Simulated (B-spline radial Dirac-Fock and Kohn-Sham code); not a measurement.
The computed values come from an atomic code on a B-spline grid: Dirac-Fock energy differences between relaxed states, corrected for Breit and QED terms. Free neutral atoms.

Question: Order these X-ray lines by photon energy, lowest first.
A. At Mζ2
B. Re Mβ
C. Si Kα1
D. Bi Mγ
E. Rn Mζ1
F. Lu Mβ

Answer: F (1634.1 eV), C (1740.8 eV), B (1909.1 eV), A (1997.8 eV), E (2089.1 eV), D (2739.2 eV).
